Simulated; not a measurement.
Reactions of C8H8O, SMILES `CC(=O)c1ccccc1`.

Calculated with an electronic-structure code (gas phase, PBE0-D4/def2-TZVP geometries, no zero-point term in ΔE). CCSD(T)/CBS adds triple-zeta CCSD(T) − MP2 to the extrapolated MP2 energy (def2 sets, frozen cores). This one scheme is used for every species, atoms too. For atomizations the MP2-based limit and the directly extrapolated one differ by several kJ/mol either way, and by 10 to 25 for some Ge, Se and Sn compounds, so smaller differences from it don't rank the levels. Open shells (•) are unrestricted, without spin–orbit coupling. Spin–orbit coupling would lower the free atoms: a little for C, O. Bonds to Ge are less sure, by a few kJ/mol each and by 10 to 20 or more in all where they break to atoms, as the def2 sets lack core-valence functions. Scalar relativity is left out up to krypton. One conformer a species, not always the lowest.

Problem. Order these by ΔE at CCSD(T)/CBS, lowest first. (Best estimate.)
A. `CC(=O)c1ccccc1` + `[Cl][GeH]([Cl])[Cl]` → `[Cl][Ge]([Cl])([Cl])[c]1ccccc1` + acetaldehyde
B. `CC(=O)c1ccccc1` + ethanol → `CCOc1ccccc1` + acetaldehyde
C. `CC(=O)c1ccccc1` + `CC(C)C(C)(C)C` → `CC(=O)C(C)(C)C(C)(C)C` + benzene
D. `CC(=O)c1ccccc1` + `O[SiH2]S[SiH](F)F` → `CO[SiH2]S[SiH](F)F` + `O=Cc1ccccc1`
E. `CC(=O)c1ccccc1` → 8 C• + 8 H• + O•
F. `CC(=O)c1ccccc1` + `OC(O)(O)S` → `COC(O)(O)S` + `O=Cc1ccccc1`
G. `CC(=O)c1ccccc1` + `CCC(C)(C)O` → `CCC(C)(C)OC(C)=O` + benzene
H. `CC(=O)c1ccccc1` → `O=Cc1ccccc1` + `[CH2]` (triplet)

Solution. G (-32.1 kJ/mol), A (-7.7 kJ/mol), C (+18.4 kJ/mol), B (+51.3 kJ/mol), F (+71.7 kJ/mol), D (+81.2 kJ/mol), H (+460.2 kJ/mol), E (+8059.8 kJ/mol).

Largest T1 diagnostic: 0.014, for `CC=O`.

Wall-clock times of runs on species here (3 to 28 atoms): PBE0-D4/def2-TZVP relaxation (17 runs), 2.4 to 98 s each on 2 to 5 threads, plus one NVIDIA H100 GPU for 9 of the runs; PBE0-D4/def2-TZVP vibrational analysis (7 runs), 1.9 s to 5.1 min each on 2 to 4 threads, plus one NVIDIA H100 GPU for one of the runs. They ran on various AMD EPYC, Arm Neoverse and Intel Xeon processors (where recorded). Some hosts and some GPUs were shared, so the times are rough. The program was a development build.
